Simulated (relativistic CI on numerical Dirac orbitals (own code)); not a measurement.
Sensitivity of the levels of Rf60+ to α and to the nuclear radius

These numbers are calculated, not measured: Dirac-Coulomb-Breit CI, KLI orbitals optimised for each configuration, derivatives by finite differences, unscaled Slater integrals, QED left out (own radial code, finite nucleus).

CI space (outside the closed core [Ar] 3d10): 4s²4p⁶4d⁸, 4s²4p⁶4d⁷4f, 4s²4p⁵4d⁹, 4s²4p⁴4d¹⁰, 4s²4p⁵4d⁸4f, 4s4p⁶4d⁹, 4s4p⁶4d⁸4f, 4p⁶4d¹⁰. Levels of other configurations are missing.

With x = (α/α₀)² − 1 an excitation energy changes as ω = ω₀ + qx; K = 2q/ω₀ is the relative enhancement. Terms are leading LS components, so labels can repeat. The field-shift factor is F = δν/δ⟨r²⟩ for the transition from the lowest level.

Lowest level 4s²4p⁶4d⁸ ³F4.

```csv
Level,ω₀ (cm⁻¹),q (cm⁻¹),K,F (GHz/fm²)
4s²4p⁶4d⁸ ¹D2,46029,1536,0.0668,-1.85
4s²4p⁶4d⁸ ¹S0,158325,8325,0.105,3.35
4s²4p⁶4d⁸ ³F3,828355,881000,2.13,138
4s²4p⁶4d⁸ ³P2,879055,882700,2.01,138
4s²4p⁶4d⁸ ³P1,902716,884500,1.96,141
4s²4p⁶4d⁸ ¹G4,905367,877600,1.94,141
4s²4p⁶4d⁸ ³F2,1696312,1.764e+06,2.08,274
4s²4p⁶4d⁸ ³P0,1824135,1.764e+06,1.93,281
4s²4p⁶4d⁷4f ³G°4,2712773,23890,0.0176,251
4s²4p⁶4d⁷4f ⁵G°5,2734216,30730,0.0225,253
4s²4p⁶4d⁷4f ³F°3,2745155,36910,0.0269,253
4s²4p⁶4d⁷4f ³P°2,2748780,27050,0.0197,252
4s²4p⁶4d⁷4f ³F°2,2761830,30430,0.022,250
4s²4p⁶4d⁷4f ³H°6,2762517,21410,0.0155,252
4s²4p⁶4d⁷4f ³I°7,2767257,14110,0.0102,253
4s²4p⁶4d⁷4f ³D°1,2783909,33160,0.0238,245
4s²4p⁶4d⁷4f ³G°4,2797638,27540,0.0197,249
4s²4p⁶4d⁷4f ³G°3,2816290,31000,0.022,254
4s²4p⁶4d⁷4f ³P°0,2843838,30740,0.0216,254
4s²4p⁶4d⁷4f ³F°3,2880351,35180,0.0244,256
4s²4p⁶4d⁷4f ³H°5,2886493,29990,0.0208,257
4s²4p⁶4d⁷4f ³P°1,2899226,41370,0.0285,253
4s²4p⁶4d⁷4f ³G°4,2910871,36640,0.0252,257
```

At this charge energies of transitions that change n are usually good to better than 1 %, and those within a shell (Δn = 0) to a few per cent.
